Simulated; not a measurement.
Reactions of C₂H₈GeOSe, SMILES `C[O][GeH]([CH3])[SeH]`.

Computed with an electronic-structure code on PBE0-D4/def2-TZVP structures; ΔE is electronic, products minus reactants. CCSD(T)/CBS adds triple-zeta CCSD(T) − MP2 to the extrapolated MP2 energy (def2 sets, frozen cores). This one scheme is used for every species. DFT in def2-TZVPP. For As, Ga, Ge, Se outer-core shells are correlated without core-valence functions, which leaves a few kJ/mol of doubt a bond. Scalar relativity is left out up to krypton. One conformer a species, not always the lowest.

```csv
reaction,B2PLYP (eV),PBE-D4 (eV),MP2/CBS(def2) (eV)
`C[O][GeH]([CH3])[SeH]` + `[NH2][GaH2]` → `[NH2][GaH][SeH]` + `C[O][GeH2][CH3]`,-0.39,-0.32,-0.38
`C[O][GeH]([CH3])[SeH]` + `C[BH][GeH3]` → `C[O][GeH2][CH3]` + `C[B]([GeH3])[SeH]`,-0.28,-0.32,-0.32
`C[O][GeH]([CH3])[SeH]` + `[CH3][AlH][CH3]` → `[CH3][Al]([CH3])[SeH]` + `C[O][GeH2][CH3]`,-0.68,-0.64,-0.69
`C[O][GeH]([CH3])[SeH]` + `NC[SeH]` → `CNC[SeH]` + `C[O][GeH2][SeH]`,0.64,0.64,0.75
`C[O][GeH]([CH3])[SeH]` + `C[NH][GeH]([F])[F]` → `[CH3][GeH]([F])[SeH]` + `C[NH][GeH]([F])[O]C`,-0.03,-0.01,0.00
`C[O][GeH]([CH3])[SeH]` + `N[SiH](F)S` → `CS[SiH](N)F` + `[CH3][GeH]([OH])[SeH]`,-0.44,-0.46,-0.52
`C[O][GeH]([CH3])[SeH]` + `O[Si]S` → `CS[Si]O` + `C[O][GeH2][SeH]`,0.41,0.36,0.44
`C[O][GeH]([CH3])[SeH]` + `C#CN` → `NC#C[SeH]` + `C[O][GeH2][CH3]`,1.04,1.01,1.16
`C[O][GeH]([CH3])[SeH]` + `CO[AsH][SiH3]` → `[CH3][GeH2][SeH]` + `CO[As]([SiH3])OC`,0.27,0.23,0.32
`C[O][GeH]([CH3])[SeH]` + `[OH][Zn][SiH3]` → `C[O][GeH]([CH3])[SiH3]` + `[OH][Zn][SeH]`,-0.16,-0.11,-0.20
```

(1) Give the CCSD(T)/CBS values in the same order. (Estimate.)

Largest T1 diagnostic: 0.016, for `[OH][Zn][SiH3]`.

Answers

(1) The calculation gave: -0.39, -0.31, -0.69, 0.70, -0.01, -0.46, 0.44, 1.14, 0.31, -0.22 eV.

Wall-clock times of runs on species here (5 to 15 atoms): PBE-D4/def2-TZVPP single point (27 runs), 0.4 to 12 s each on 2 to 4 threads, plus one NVIDIA H100 GPU for 3 of the runs; PBE0-D4/def2-TZVP vibrational analysis (19 runs), 11 s to 13 min each on 2 to 4 threads, plus one NVIDIA H100 GPU for 2 of the runs. They ran on various AMD EPYC, Arm Neoverse and Intel Xeon processors (where recorded). Some hosts and some GPUs were shared, and the program was a development build.
